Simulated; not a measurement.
Computed with an electronic-structure code on PBE0-D4/def2-TZVP structures; ΔE is electronic, products minus reactants. CCSD(T)/CBS is the MP2 limit (def2-TZVPP, def2-QZVPP) plus CCSD(T) − MP2 in def2-TZVPP, frozen cores. DFT in def2-TZVPP. For Se outer-core shells are correlated without core-valence functions, which leaves a few kJ/mol of doubt a bond. Scalar relativity is left out up to krypton. Each species was taken in one conformer, which may not be the lowest.

`ClBB[SeH]` + `C=CCN` → `C=C([SeH])CN` + `BBCl`  (formal exchange of groups at the Se–B bond)

`ClBB[SeH]`:

```xyz
7

Cl    1.577    0.296   -2.050
B     1.182    0.456   -0.354
B    -0.148   -0.336    0.261
Se   -1.866    0.487    0.235
H     1.934    1.126    0.291
H    -0.063   -1.427    0.739
H    -2.616   -0.601    0.879
```

`C=CCN`:

Z-matrix (Å, degrees):
```
C
C 1 1.493
N 1 1.460 2 110.9
H 1 1.104 2 108.2 3 -124.6
H 1 1.094 2 109.2 3 119.5
C 2 1.324 1 125.0 3 -124.3
H 2 1.090 1 115.8 3 56.6
H 3 1.013 1 110.2 2 -176.0
H 3 1.013 1 110.1 2 -58.7
H 6 1.084 2 121.7 1 -178.7
H 6 1.086 2 121.3 1 1.3
```

`C=C([SeH])CN`:

```xyz
12

C     0.294   -1.884    0.331
C     0.141   -0.581    0.536
Se    0.854    0.262    2.089
C    -0.658    0.296   -0.385
N     0.068    1.495   -0.763
H     0.857   -2.518    1.005
H    -0.164   -2.357   -0.533
H     0.838    1.581    1.438
H    -0.974   -0.324   -1.237
H    -1.565    0.613    0.141
H     0.843    1.271   -1.376
H    -0.534    2.148   -1.246
```

`BBCl`:

```xyz
6

B     0.874   -0.023   -0.072
B    -0.774    0.125   -0.090
Cl   -1.682   -0.669    1.181
H     1.431   -0.922   -0.635
H     1.568    0.759    0.513
H    -1.417    0.730   -0.898
```

Problem. Is it downhill or uphill in electronic energy at CCSD(T)/CBS, and by how much? (Best estimate.)

Solution. The program gave: Uphill: ΔE = +28.8 kcal/mol.

Problem. What do these levels give: PBE-D4, ωB97X-V, B2PLYP, PBE, r2SCAN, HF/def2-TZVPP, MP2/def2-TZVPP, CCSD(T)/def2-TZVPP, HF/def2-QZVPP, SCS-MP2/def2-QZVPP, HF/CBS(def2), MP2/CBS(def2)? (An estimate is asked.)

Solution. The calculation gave: PBE-D4 27.9, ωB97X-V 27.4, B2PLYP 28.5, PBE 28.9, r2SCAN 28.4, HF/def2-TZVPP 29.4, MP2/def2-TZVPP 27.2, CCSD(T)/def2-TZVPP 28.5, HF/def2-QZVPP 29.4, SCS-MP2/def2-QZVPP 27.4, HF/CBS(def2) 29.4, MP2/CBS(def2) 27.5 kcal/mol.

Largest T1 diagnostic among the species: 0.014.

In def2-TZVPP, CCSD(T) changes the Hartree–Fock value by −0.9 kcal/mol (the triples alone add −0.2 kcal/mol) and MP2 changes it by −2.2 kcal/mol. The D4 term adds −1.5 kcal/mol with B3LYP and −0.8 kcal/mol with PBE0; it sums over pairs of atoms, weighted by their polarisabilities, and B3LYP, whose exchange is more repulsive, gets the larger term.

B3LYP here is the variant with VWN-RPA as its local correlation; programs differ in this.

Wall-clock times of runs on species here (6 to 12 atoms): PBE-D4/def2-TZVPP single point (4 runs), 1.4 to 3.7 s each on 2 to 4 threads; PBE0-D4/def2-TZVPP single point (4 runs), 1.4 to 4.7 s each on 2 to 4 threads; wB97X-V/def2-TZVPP single point (4 runs), 3.9 to 12 s each on 2 to 4 threads; PBE0-D4/def2-TZVP relaxation (4 runs), 14 to 57 s each on 2 to 4 threads; CCSD(T)/def2-TZVPP single point (4 runs), 9 s to 7.2 min each on 2 to 4 threads; PBE0-D4/def2-TZVP vibrational analysis (3 runs), 34 s to 1.7 min each on 2 threads. They ran on Arm Neoverse V1 or Arm Neoverse V2 (where recorded). Some hosts were shared with other jobs. The program was a development build.
